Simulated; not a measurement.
Fr4+, configuration [Hg] 6p3. Method: Dirac Kohn-Sham, LDA (Slater exchange, Perdew-Wang correlation), spin-unpolarised, spherical densities, point nucleus; open shells are shared between the two j in proportion to 2j + 1; computed with a radial shooting solver on a logarithmic mesh with Libxc functionals.

Normalised radial functions P(r) = r R(r) (large component), r in bohr:

```
   r/bohr * 6p3/2 (the largest magnitude, 0.829, reaches the edge; | marks zero)
  0.00188                             *
 0.002188                             *
 0.002527                             *
 0.002942                             *
 0.003398                             *
 0.003956                             *
 0.004568                             *
 0.005318                             |*
 0.006142                             |*
  0.00715                             |*
 0.008258                             |*
 0.009613                             | *
   0.0111                             | *
  0.01292                             | *
  0.01493                             |  *
  0.01738                             |  *
  0.02007                             |   *
  0.02336                             |   *
  0.02698                             |    *
  0.03141                             |    *
  0.03628                             |    *
  0.04223                             |   *
  0.04877                             |  *
  0.05678                             | *
  0.06557                             *
  0.07633                           * |
  0.08816                         *   |
   0.1026                       *     |
   0.1185                      *      |
    0.138                       *     |
   0.1594                         *   |
   0.1855                             *
   0.2142                             |   *
   0.2494                             |      *
    0.288                             |        *
   0.3353                             |        *
   0.3873                             |    *
   0.4508                            *|
   0.5207                     *       |
   0.6061                *            |
      0.7               *             |
    0.815                 *           |
   0.9412                        *    |
    1.096                             |   *
    1.265                             |            *
    1.473                             |                     *
    1.701                             |                         *
    1.981                             |                          *
    2.287                             |                       *
    2.663                             |                  *
    3.075                             |            *
     3.58                             |       *
    4.135                             |   *
    4.813                             | *
    5.559                             |*
    6.471                             *
```

6p3/2: eigenvalue -46.049 eV, 4 radial nodes at r = 0.0667, 0.188, 0.439, 1.03 bohr, <r> = 2.06 bohr, 90 % of the charge inside 2.93 bohr.

Time and hardware: the calculation behind this took 0.2 s (wall time) on one thread (processor not recorded).
